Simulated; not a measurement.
One geometry of BH2(NMe2) (C2H8BN), several levels of theory.

```yaml
crystal:
  periodic: [false, false, false]
  atoms:
    - {symbol: B, position_ang: [0.797367, 1.380954, 0.002382]}
    - {symbol: H, position_ang: [1.276343, 1.784918, -1.041529]}
    - {symbol: H, position_ang: [0.905792, 1.995292, 1.047938]}
    - {symbol: N, position_ang: [0.097356, 0.168034, 0.000354]}
    - {symbol: C, position_ang: [-0.513584, -0.403486, 1.191318]}
    - {symbol: C, position_ang: [-0.090799, -0.643488, -1.193092]}
    - {symbol: H, position_ang: [-1.611661, -0.530288, 1.057347]}
    - {symbol: H, position_ang: [-0.336806, 0.255333, 2.060485]}
    - {symbol: H, position_ang: [-0.092085, -1.409584, 1.414779]}
    - {symbol: H, position_ang: [0.395062, -0.160119, -2.059721]}
    - {symbol: H, position_ang: [0.345542, -1.659246, -1.060250]}
    - {symbol: H, position_ang: [-1.172527, -0.778322, -1.420030]}
basis:
  gaussian: {orbitals: def2-TZVP, initial_orbitals: start.molden}
hamiltonian: {xc: {name: CAM-B3LYP}, dispersion: d4}
scf: {omitted_lower_state_checks: [starts]}
output: {orbitals: {seedname: orbitals}}
```

The file start.molden holds the orbitals of an earlier run on this structure, at another level or in another basis.

```sh
$ dft run in.yaml --threads 4 --pin off --events-out ev --progress --plain --max-ram 3916MiB
```

Shortened log:

```
Functional definition: CAM-B3LYP
1036 factors; their error is unknown
336 factors; integrals over basis functions are off by at most 2.4e-5 eV
mean field evaluation 1: about -4370.4796 eV, gradient 6.3e0 eV
mean field evaluation 2: about -4370.5496 eV, gradient 5.7e-2 eV
mean field evaluation 4: about -4370.5333 eV, gradient 1.7e-4 eV
mean field -4370.53326326 eV, -160.6141349709 hartree, gradient 1.6e-5 eV, S^2 0.000000; 0 other end points of the search recorded, 0 dependent functions left out
reference -4370.53340071 eV, -160.6141400221 hartree; 16, 16 occupied and 156, 156 virtual orbitals, 1036 factors
Total energy: -4370.68929639 eV, -160.6198690827 hartree
Checks for a lower state left out: starts
```

Hardware: 4 threads of Intel Xeon on a shared host. Wall time 4.4 s.

As the first input, with `gaussian: {orbitals: 6-31G}`, `hamiltonian: {xc: {name: B3LYP}, dispersion: d4}` (abridged; 2 s):

```
Functional definition: B3LYP
mean field -4370.50966675 eV, -160.6132678153 hartree, gradient 4.9e-5 eV, S^2 0.000000
Total energy: -4370.81145164 eV, -160.6243582055 hartree
Checks for a lower state left out: starts
```

As the first input, with `hamiltonian: {xc: {name: wB97M-V}}` (abridged; 9.5 s):

```
Functional definition: wB97M-V
mean field -4370.41686471 eV, -160.6098574031 hartree, gradient 8.8e-6 eV, S^2 0.000000
Total energy: -4370.41691751 eV, -160.6098593436 hartree
Checks for a lower state left out: starts
```

The first input with `hamiltonian: {xc: {name: PBE-QIDH}}` and without the key `output` (abridged; 6.5 s):

```
Functional definition: PBE-QIDH
mean field -4359.91633749 eV, -160.2239701454 hartree, gradient 1.0e-6 eV, S^2 0.000000
4 core orbitals not correlated: weight in the atoms' cores, before any rotation towards them, 1.000 or more for the frozen orbitals, at most 0.000 for the correlated occupied ones
second order -20.09107062 eV of doubles, -0.00000000 eV of singles
Total energy: -4366.61337470 eV, -160.4700817234 hartree
Checks for a lower state left out: starts
```

First input, but with `hamiltonian: {xc: {name: wB97X-V}}` (abridged; 9 s):

```
Functional definition: wB97X-V
mean field -4371.72907595 eV, -160.6580802768 hartree, gradient 1.1e-5 eV, S^2 0.000000
Total energy: -4371.72907376 eV, -160.6580801965 hartree
Checks for a lower state left out: starts
```

As the first input, with `hamiltonian: {xc: hse06, dispersion: d4}` (abridged; 5.5 s):

```
Functional definition: HSE06
mean field -4367.13446251 eV, -160.4892313474 hartree, gradient 1.5e-5 eV, S^2 0.000000
Total energy: -4367.27905935 eV, -160.4945451830 hartree
Checks for a lower state left out: starts
```

First input, but with `hamiltonian: {xc: pbe, dispersion: d4}` (abridged; 3.4 s):

```
Functional definition: PBE
mean field -4366.67503457 eV, -160.4723476819 hartree, gradient 1.6e-5 eV, S^2 0.000000
Total energy: -4366.86448416 eV, -160.4793098257 hartree
Checks for a lower state left out: starts
```

Geometry: PBE-D4/def2-SVP.

B3LYP takes the VWN-RPA correlation. HSE06 is defined as in plane-wave codes, on full-range PBE exchange. Correlated methods freeze 4 core orbitals.
